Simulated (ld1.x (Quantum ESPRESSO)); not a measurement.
## BP86 TM dataset for Eu (Z = 63), scalar-relativistic all-electron reference.

The input file (ld1.x (Quantum ESPRESSO) 7.5):

```
&input
   title='Eu', zed=63., rel=1, dft='BP', iswitch=3,
   config='[Xe] 4f7 5d0 6s2 6p0',
   nld=3, rlderiv=3.65, eminld=-5.0, emaxld=5.0, deld=0.02
 /
 &inputp
   pseudotype=2, tm=.true., lloc=0,
   nlcc=.true., new_core_ps=.true.,
   file_pseudopw='Eu.UPF', file_wfcaegen='ae.wfc', file_wfcncgen='nc.wfc', file_beta='beta', file_chi='chi'
 /
3
5P  2  1   6.00   0.00  1.65  1.65  0.0
5D  3  2   0.00   0.00  3.35  3.35  0.0
5S  1  0   2.00   0.00  2.30  2.30  0.0
 &test
   configts(1)='5s2 5p6 5d0 6s2 6p0'
 /
```

Command:

```bash
ld1.x < Eu.in > Eu.out
```

Resulting log (shortened: banner, matrices, multipoles, cross overlaps and the repeated all-electron block are left out):

```
Program LD1 v.7.5
     --------------------------- All-electron run ----------------------------

     Eu
     scalar relativistic calculation

     atomic number is 63.00
     dft =BP   lsd =0 sic =0 latt =0  beta=0.20 tr2=1.0E-14
     Exchange-correlation= BP
                           (   1   1   1   1   0   0   0)
     mesh =1261 r(mesh) = 100.16965 a.u. xmin = -7.00 dx = 0.01250
     1 Ry =  13.60569312 eV, c = 137.03599908

     n l     nl                  e(Ry)          e(Ha)          e(eV)
     1 0     1S 1( 2.00)     -3555.7708     -1777.8854    -48378.7265
     2 0     2S 1( 2.00)      -583.8924      -291.9462     -7944.2608
     2 1     2P 1( 6.00)      -520.2078      -260.1039     -7077.7884
     3 0     3S 1( 2.00)      -128.4969       -64.2485     -1748.2895
     3 1     3P 1( 6.00)      -108.6798       -54.3399     -1478.6637
     4 0     4S 1( 2.00)       -25.5112       -12.7556      -347.0971
     4 1     4P 1( 6.00)       -18.9933        -9.4967      -258.4173
     3 2     3D 1(10.00)       -82.1904       -41.0952     -1118.2571
     5 0     5S 1( 2.00)        -3.2904        -1.6452       -44.7682
     5 1     5P 1( 6.00)        -1.7540        -0.8770       -23.8638
     4 2     4D 1(10.00)        -9.9161        -4.9581      -134.9156
     4 3     4F 1( 7.00)        -0.2079        -0.1039        -2.8280
     5 2     5D 1( 0.00)        -0.1240        -0.0620        -1.6867
     6 0     6S 1( 2.00)        -0.2764        -0.1382        -3.7611
     6 1     6P 1( 0.00)        -0.0936        -0.0468        -1.2734

     final scf error:  1.2E-15 reached in  30 iterations

     Etot =  -21691.279209 Ry,  -10845.639605 Ha, -295124.888365 eV

     Ekin =   23240.433078 Ry,   11620.216539 Ha,  316202.200510 eV
     Encl =  -52869.607602 Ry,  -26434.803801 Ha, -719327.656571 eV
     Eh   =    8425.049244 Ry,    4212.524622 Ha,  114628.634554 eV
     Exc  =    -487.153929 Ry,    -243.576964 Ha,   -6628.066858 eV

     normalization and overlap integrals

     s(1S/1S) =  1.000000  <r> =   0.0223  <r2> =    0.0007  r(max) =   0.0142
     s(2S/2S) =  1.000000  <r> =   0.0951  <r2> =    0.0107  r(max) =   0.0806
     s(2P/2P) =  1.000000  <r> =   0.0839  <r2> =    0.0086  r(max) =   0.0652
     s(3S/3S) =  1.000000  <r> =   0.2495  <r2> =    0.0711  r(max) =   0.2275
     s(3P/3P) =  1.000000  <r> =   0.2480  <r2> =    0.0713  r(max) =   0.2247
     s(4S/4S) =  1.000000  <r> =   0.5660  <r2> =    0.3615  r(max) =   0.5256
     s(4P/4P) =  1.000000  <r> =   0.5994  <r2> =    0.4086  r(max) =   0.5526
     s(3D/3D) =  1.000000  <r> =   0.2259  <r2> =    0.0600  r(max) =   0.1839
     s(5S/5S) =  1.000000  <r> =   1.3804  <r2> =    2.1462  r(max) =   1.2298
     s(5P/5P) =  1.000000  <r> =   1.6313  <r2> =    3.0329  r(max) =   1.4111
     s(4D/4D) =  1.000000  <r> =   0.6541  <r2> =    0.4967  r(max) =   0.5737
     s(4F/4F) =  1.000001  <r> =   0.9782  <r2> =    1.3513  r(max) =   0.5956
     s(5D/5D) =  1.000000  <r> =   3.3403  <r2> =   14.0901  r(max) =   2.1584
     s(6S/6S) =  1.000000  <r> =   4.2339  <r2> =   20.3650  r(max) =   3.6034
     s(6P/6P) =  1.000000  <r> =   5.8929  <r2> =   39.9452  r(max) =   4.9252

     ------------------------ End of All-electron run ------------------------

     --------------------- Generating NC pseudopotential ---------------------

      Generating local pot.: lloc=0, matching radius rcloc =   2.3000

      Computing core charge for nlcc:

       r > 1.06 : true rho core
      Core charge pseudized with two Bessel functions
      Integrated core pseudo-charge :  25.20

      Wfc   5P  rcut= 1.660  Using Troullier-Martins method

      Wfc   5D  rcut= 3.343  Using Troullier-Martins method

     ------------------- End of pseudopotential generation -------------------

     Computing logarithmic derivative in   3.67163
     Computing logarithmic derivative in   3.67163
     Computing the partial wave expansion
       no projector for channel:   0
     R is outside the sphere for l=    1 j= 0.00
     R is outside the sphere for l=    2 j= 0.00

     ---------------------- Testing the pseudopotential ----------------------

     Eu
     scalar relativistic calculation

     atomic number is 63.00   valence charge is 10.00
     dft =BP   lsd =0 sic =0 latt =0  beta=0.20 tr2=1.0E-14
     mesh =1261 r(mesh) = 100.16965 xmin = -7.00 dx = 0.01250

     n l     nl             e AE (Ry)        e PS (Ry)    De AE-PS (Ry)
     1 0     5S   1( 2.00)       -3.29040       -3.29040       -0.00000
     2 1     5P   1( 6.00)       -1.75396       -1.75397        0.00001
     3 2     5D   1( 0.00)       -0.12397       -0.12397        0.00000
     2 0     6S   1( 2.00)       -0.27643       -0.35623        0.07980  !
     3 1     6P   1( 0.00)       -0.09360       -0.09170       -0.00189

     eps = 7.3E-15  iter = 24

     Etot =  -21691.279209 Ry,  -10845.639605 Ha, -295124.888365 eV
     Etotps =  -129.067490 Ry,     -64.533745 Ha,   -1756.052659 eV

     Ekin =      16.779327 Ry,       8.389663 Ha,     228.294369 eV
     Encl =    -117.040375 Ry,     -58.520187 Ha,   -1592.415423 eV
     Ehrt =      48.233408 Ry,      24.116704 Ha,     656.248947 eV
     Ecxc =     -77.325442 Ry,     -38.662721 Ha,   -1052.066228 eV
     (Ecc =     -64.432003 Ry,     -32.216002 Ha,    -876.642064 eV)
     Epseu=       0.285592 Ry,       0.142796 Ha,       3.885676 eV

     ---------------------- End of pseudopotential test ----------------------
```

The potential misses its own reference levels by up to 1.1 eV, so it is not fit for use. ld1.x takes every shell without a wave as core, so the model core holds the 6s electrons as well and exchange and correlation see them twice. This cancels in the reference configuration, but the file is broken for other ones, and its errors say nothing about a proper core correction.

Generation and configuration tests took about 2.7 s on one core of a shared server CPU.

Transferability test of the new file with ld1.x, input:

```
&input
   title='Eu', zed=63., rel=1, dft='BP', iswitch=2,
   config='[Xe] 4f7 5d0 6s2 6p0'
 /
 &test
   file_pseudo='Eu.UPF', nconf=8,
   configts(1)='5s2 5p6 5d0 6s2 6p0',
   configts(2)='5s2 5p6 5d0 6s1 6p0',
   configts(3)='5s2 5p6 5d0 6s0 6p0',
   configts(4)='5s2 5p6 5d0 6s1.5 6p0',
   configts(5)='5s2 5p6 5d0 6s0 6p1',
   configts(6)='5s2 5p6 5d1 6s0 6p0',
   configts(7)='5s2 5p6 5d0 6s1 6p1',
   configts(8)='5s2 5p6 5d0 6s0 6p2'
 /
```

```bash
ld1.x < Eu.test.in > Eu.test.out
```

Pseudopotential blocks of its output, shortened (energy terms left out; the distinct warnings before each block abridged to one line each):

```
     ---------------------- Testing the pseudopotential ----------------------

     n l     nl             e AE (Ry)        e PS (Ry)    De AE-PS (Ry)
     1 0     5S   1( 2.00)       -3.29040       -3.29040       -0.00000
     2 1     5P   1( 6.00)       -1.75396       -1.75397        0.00001
     3 2     5D   1( 0.00)       -0.12397       -0.12397        0.00000
     2 0     6S   1( 2.00)       -0.27643       -0.35623        0.07980  !
     3 1     6P   1( 0.00)       -0.09360       -0.09170       -0.00189

     eps = 7.7E-15  iter = 24

     Etot =  -21691.279209 Ry,  -10845.639605 Ha, -295124.888365 eV
     Etotps =  -129.067490 Ry,     -64.533745 Ha,   -1756.052658 eV

     ---------------------- End of pseudopotential test ----------------------

          ---------------------- Testing the pseudopotential ----------------------

     n l     nl             e AE (Ry)        e PS (Ry)    De AE-PS (Ry)
     1 0     5S   1( 2.00)       -3.75237       -3.85699        0.10462  !
     2 1     5P   1( 6.00)       -2.21454       -2.30631        0.09177  !
     3 2     5D   1( 0.00)       -0.53584       -0.60339        0.06755  !
     2 0     6S   1( 1.00)       -0.64069       -0.81193        0.17125  !
     3 1     6P   1( 0.00)       -0.40186       -0.44909        0.04722  !

     eps = 8.5E-15  iter = 14

     Etot =  -21690.824260 Ry,  -10845.412130 Ha, -295118.698466 eV
     Etotps =  -128.489635 Ry,     -64.244818 Ha,   -1748.190546 eV
     dEtot_ae =       0.454949 Ry
     dEtot_ps =       0.577855 Ry,   Delta E=      -0.122905 Ry

     ---------------------- End of pseudopotential test ----------------------

          ---------------------- Testing the pseudopotential ----------------------

     n l     nl             e AE (Ry)        e PS (Ry)    De AE-PS (Ry)
     1 0     5S   1( 2.00)       -4.28767       -4.53188        0.24421  !
     2 1     5P   1( 6.00)       -2.74588       -2.95508        0.20920  !
     3 2     5D   1( 0.00)       -0.99839       -1.16752        0.16913  !
     2 0     6S   1( 0.00)       -1.00491       -0.61392       -0.39100  !
     3 1     6P   1( 0.00)       -0.70698       -0.40679       -0.30019  !

     eps = 1.6E-15  iter = 12

     Etot =  -21689.996471 Ry,  -10844.998236 Ha, -295107.435826 eV
     Etotps =  -127.420124 Ry,     -63.710062 Ha,   -1733.639103 eV
     dEtot_ae =       1.282738 Ry
     dEtot_ps =       1.647366 Ry,   Delta E=      -0.364628 Ry

     ---------------------- End of pseudopotential test ----------------------

          ---------------------- Testing the pseudopotential ----------------------

     n l     nl             e AE (Ry)        e PS (Ry)    De AE-PS (Ry)
     1 0     5S   1( 2.00)       -3.51061       -3.55956        0.04895  !
     2 1     5P   1( 6.00)       -1.97374       -2.01730        0.04356  !
     3 2     5D   1( 0.00)       -0.32070       -0.35189        0.03119  !
     2 0     6S   1( 1.50)       -0.45337       -0.57474        0.12136  !
     3 1     6P   1( 0.00)       -0.24196       -0.26121        0.01924  !

     eps = 3.6E-15  iter = 21

     Etot =  -21691.097367 Ry,  -10845.548684 Ha, -295122.414278 eV
     Etotps =  -128.835559 Ry,     -64.417779 Ha,   -1752.897074 eV
     dEtot_ae =       0.181842 Ry
     dEtot_ps =       0.231931 Ry,   Delta E=      -0.050089 Ry

     ---------------------- End of pseudopotential test ----------------------

          ---------------------- Testing the pseudopotential ----------------------

     n l     nl             e AE (Ry)        e PS (Ry)    De AE-PS (Ry)
     1 0     5S   1( 2.00)       -3.84643       -4.05130        0.20487  !
     2 1     5P   1( 6.00)       -2.30655       -2.47968        0.17313  !
     3 2     5D   1( 0.00)       -0.60373       -0.72253        0.11880  !
     2 0     6S   1( 0.00)       -0.68865       -0.89524        0.20659  !
     3 1     6P   1( 1.00)       -0.45046       -0.50838        0.05791  !

     eps = 4.5E-15  iter = 16

     Etot =  -21690.586496 Ry,  -10845.293248 Ha, -295115.463517 eV
     Etotps =  -128.105897 Ry,     -64.052949 Ha,   -1742.969523 eV
     dEtot_ae =       0.692714 Ry
     dEtot_ps =       0.961593 Ry,   Delta E=      -0.268879 Ry

     ---------------------- End of pseudopotential test ----------------------

          ---------------------- Testing the pseudopotential ----------------------

     n l     nl             e AE (Ry)        e PS (Ry)    De AE-PS (Ry)
     1 0     5S   1( 2.00)       -3.61621       -3.80038        0.18417  !
     2 1     5P   1( 6.00)       -2.08657       -2.24072        0.15416  !
     3 2     5D   1( 1.00)       -0.44706       -0.55808        0.11102  !
     2 0     6S   1( 0.00)       -0.57432       -0.74662        0.17230  !
     3 1     6P   1( 0.00)       -0.34989       -0.15337       -0.19652  !

     eps = 5.5E-15  iter = 16

     Etot =  -21690.707267 Ry,  -10845.353634 Ha, -295117.106700 eV
     Etotps =  -128.272613 Ry,     -64.136307 Ha,   -1745.237814 eV
     dEtot_ae =       0.571942 Ry
     dEtot_ps =       0.794876 Ry,   Delta E=      -0.222935 Ry

     ---------------------- End of pseudopotential test ----------------------

          Warning: n=2, l=1 expected 0 nodes, found 1
     ---------------------- Testing the pseudopotential ----------------------

     n l     nl             e AE (Ry)        e PS (Ry)    De AE-PS (Ry)
     1 0     5S   1( 2.00)       -3.39048       -3.46755        0.07707  !
     2 1     5P   1( 6.00)       -1.85289       -1.91745        0.06456  !
     3 2     5D   1( 0.00)       -0.19657       -0.23442        0.03785  !
     2 0     6S   1( 1.00)       -0.33053       -0.45380        0.12327  !
     3 1     6P   1( 1.00)       -0.13821       -0.14671        0.00849  !

     eps = 2.2E-15  iter = 22

     Etot =  -21691.092100 Ry,  -10845.546050 Ha, -295122.342620 eV
     Etotps =  -128.782427 Ry,     -64.391214 Ha,   -1752.174187 eV
     dEtot_ae =       0.187109 Ry
     dEtot_ps =       0.285062 Ry,   Delta E=      -0.097954 Ry

     ---------------------- End of pseudopotential test ----------------------

          ---------------------- Testing the pseudopotential ----------------------

     n l     nl             e AE (Ry)        e PS (Ry)    De AE-PS (Ry)
     1 0     5S   1( 2.00)       -3.48230       -3.65122        0.16891  !
     2 1     5P   1( 6.00)       -1.94313       -2.08214        0.13902  !
     3 2     5D   1( 0.00)       -0.26100       -0.33931        0.07830  !
     2 0     6S   1( 0.00)       -0.37479       -0.48723        0.11244  !
     3 1     6P   1( 2.00)       -0.17237       -0.19234        0.01997  !

     eps = 2.0E-15  iter = 18

     Etot =  -21690.894634 Ry,  -10845.447317 Ha, -295119.655950 eV
     Etotps =  -128.451659 Ry,     -64.225830 Ha,   -1747.673854 eV
     dEtot_ae =       0.384575 Ry
     dEtot_ps =       0.615831 Ry,   Delta E=      -0.231255 Ry

     ---------------------- End of pseudopotential test ----------------------
```
